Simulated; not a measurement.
2,4,6-triphenyltriazine (C₂₁H₁₅N₃), relaxed as a singlet with RKS r2SCAN-D4/def2-SVP, starting from the GFN2-xTB geometry. Force threshold 0.03 eV/Å.

Single mean-field runs in def2-SVP are fitted with def2-universal-jkfit.

Start:

Cartesian coordinates in Å:
```
C -0.651 -1.719 -5.227
C 0.558 -1.919 -4.578
C 0.723 -1.493 -3.275
C -0.326 -0.862 -2.608
C -0.153 -0.406 -1.229
N 1.021 -0.619 -0.643
C 1.134 -0.188 0.610
C 2.408 -0.403 1.298
C 3.460 -1.039 0.642
C 4.661 -1.241 1.295
C 4.823 -0.811 2.603
C 3.779 -0.178 3.260
C 2.576 0.028 2.613
N 0.160 0.424 1.277
C -0.981 0.594 0.616
C -2.083 1.262 1.310
C -3.299 1.468 0.661
C -4.337 2.100 1.318
C -4.171 2.529 2.626
C -2.964 2.326 3.277
C -1.923 1.696 2.624
N -1.181 0.196 -0.637
C -1.539 -0.664 -3.265
C -1.698 -1.092 -4.568
H -0.776 -2.049 -6.248
H 1.372 -2.406 -5.095
H 1.656 -1.637 -2.755
H 3.315 -1.365 -0.375
H 5.476 -1.735 0.785
H 5.763 -0.969 3.112
H 3.909 0.158 4.279
H 1.755 0.520 3.109
H -3.410 1.127 -0.356
H -5.279 2.260 0.813
H -4.984 3.023 3.139
H -2.839 2.665 4.295
H -0.975 1.531 3.113
H -2.340 -0.173 -2.737
H -2.638 -0.938 -5.077
```

(1) Estimate the energy that the relaxation releases and the steps that it takes.

(2) Does the start keep its bonding and symmetry?

(3) Predict the relaxed structure.

Answers

(1) 0.17 eV, in 4 steps; 27 s on 2 threads of AMD EPYC 7R13 on a shared host and a share (18 GiB) of an NVIDIA H100 80GB HBM3. No frequencies were taken in this run, so the end may be a saddle point.

(2) By distances, no bond broke or formed. The bond that changes most is C4–C5, from 1.46 to 1.48 Å (atoms count from 1). Point group D3h at the start, D3h at the end, both within 0.05 Å.

(3) 
```xyz
39

C    -0.658   -1.737   -5.279
C     0.562   -1.937   -4.622
C     0.728   -1.505   -3.307
C    -0.328   -0.866   -2.633
C    -0.154   -0.407   -1.237
N     1.030   -0.624   -0.648
C     1.142   -0.191    0.616
C     2.431   -0.408    1.311
C     3.494   -1.049    0.651
C     4.707   -1.252    1.308
C     4.872   -0.818    2.628
C     3.818   -0.179    3.290
C     2.603    0.026    2.637
N     0.161    0.425    1.290
C    -0.988    0.598    0.621
C    -2.102    1.274    1.323
C    -3.329    1.483    0.668
C    -4.378    2.120    1.331
C    -4.214    2.555    2.651
C    -2.995    2.350    3.307
C    -1.944    1.713    2.649
N    -1.191    0.199   -0.642
C    -1.551   -0.668   -3.298
C    -1.713   -1.101   -4.614
H    -0.787   -2.076   -6.311
H     1.387   -2.433   -5.141
H     1.672   -1.653   -2.778
H     3.346   -1.381   -0.379
H     5.530   -1.752    0.789
H     5.825   -0.978    3.142
H     3.945    0.161    4.322
H     1.769    0.523    3.137
H    -3.438    1.137   -0.361
H    -5.330    2.279    0.816
H    -5.038    3.054    3.169
H    -2.865    2.689    4.339
H    -0.986    1.545    3.144
H    -2.363   -0.170   -2.763
H    -2.667   -0.944   -5.125
```
Bond lengths: 21 × C–C 1.39 to 1.48 Å; 6 × C–N 1.34 Å; 15 × C–H 1.09 Å.
